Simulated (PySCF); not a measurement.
How methods differ on the ionisation energy of Hs(81+)

Hs(81+) [Ar] 3d9 [3d3/2^4 3d5/2^5, M_J = 5/2] → Hs(82+) [Ar] 3d8 [3d3/2^4 3d5/2^4, M_J = 4], as a difference of total energies. Calculation: PySCF 2.14, in an even-tempered Gaussian basis (14 s from 34 bohr⁻², ratio 2.8; 13 p from 44 bohr⁻², ratio 2.8; 8 d from 44 bohr⁻², ratio 2.8; 3 f from 150 bohr⁻², ratio 3); the two-component X2C-1e Hamiltonian. Correlated levels: [Ne] frozen; the 58 highest virtual spinors dropped. "Screened" scales the spin-orbit matrix elements by Boettger's factors to mimic the two-electron term; Breit and QED terms are absent.

| method | ionisation energy (eV) |
| --- | --- |
| GHF (spin-free) | 11563.0 |
| GMP2 (spin-free) | 11564.4 |
| GHF (screened spin-orbit) | 11400.8 |
| GMP2 (screened spin-orbit) | 11402.3 |

Breit and QED terms and the two-electron picture change are absent.

The spin-free rows relax to the high-spin LS determinant and lack the spin-orbit shift.

The labels give the starting determinants; with spin-orbit coupling the two ends relaxed to ⟨J²⟩ = 8.75, ⟨L²⟩ = 6.38, ⟨S²⟩ = 1.13 and ⟨J²⟩ = 20.00, ⟨L²⟩ = 13.80, ⟨S²⟩ = 2.02.

For comparison: 11390 ± 160 eV (theoretical estimate listed by NIST; NIST Atomic Spectra Database, ionization energies).
